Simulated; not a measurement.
One change: `F[SiH2][CH2][GeH3]` becomes `NCC[SiH2]F`.

PBE0-D4/def2-TZVP geometries, multiplicity 1. Each molecule was computed in one conformer, which needn't be the lowest.

Scalar relativity is left out up to krypton.

| property | `F[SiH2][CH2][GeH3]` |
| --- | --- |
| HOMO–LUMO gap (PBE0/def2-TZVPP) / eV | 8.97 |
| size of the dipole moment (ωB97M-V/def2-TZVPP) / D | 1.42 |
| LUMO energy (ωB97M-V/def2-TZVPP) / eV | 1.78 |
| HOMO energy (B3LYP/def2-TZVPP) / eV | -8.68 |
| HOMO energy (ωB97M-V/def2-TZVPP) / eV | -11.10 |
| HOMO–LUMO gap (PBE/def2-TZVPP) / eV | 6.81 |

(1) Give the same properties after the change, and the shifts. (Best estimate.)

Results:

(1) The program gave:
```tsv
property	`NCC[SiH2]F`	shift
HOMO–LUMO gap (PBE0/def2-TZVPP) / eV	7.49	-1.48
size of the dipole moment (ωB97M-V/def2-TZVPP) / D	1.21	-0.21
LUMO energy (ωB97M-V/def2-TZVPP) / eV	2.11	0.33
HOMO energy (B3LYP/def2-TZVPP) / eV	-6.81	1.87
HOMO energy (ωB97M-V/def2-TZVPP) / eV	-9.47	1.63
HOMO–LUMO gap (PBE/def2-TZVPP) / eV	5.10	-1.71
```

With PBE0 the HOMO rises by 1.87 eV and the LUMO rises by 0.38 eV, so the gap narrows by about 1.49 eV. PBE moves the HOMO by 2.06 eV and ωB97M-V by 1.63 eV. The zero-point energy changes by 86.5 kJ/mol with +6 modes. Dipoles are sizes alone; their direction can turn.

B3LYP here is the variant with VWN-RPA as its local correlation; programs differ in this.

Positive LUMOs are unbound, so they and the gaps depend on the basis.

Wall times of runs on species here (11 to 13 atoms): PBE0-D4/def2-TZVPP single point (2 runs), 2.7 to 2.8 s each; B97M-V/def2-TZVPP single point (2 runs), 7 to 9.5 s each; PBE0-D4/def2-TZVP relaxation (2 runs), 17 to 26 s each; PBE0-D4/def2-TZVP vibrational analysis (2 runs), 2.2 to 2.9 min each. They ran on 4 threads of Arm Neoverse V2 (where recorded). Some hosts were shared, so the times are rough. The program was a development build.
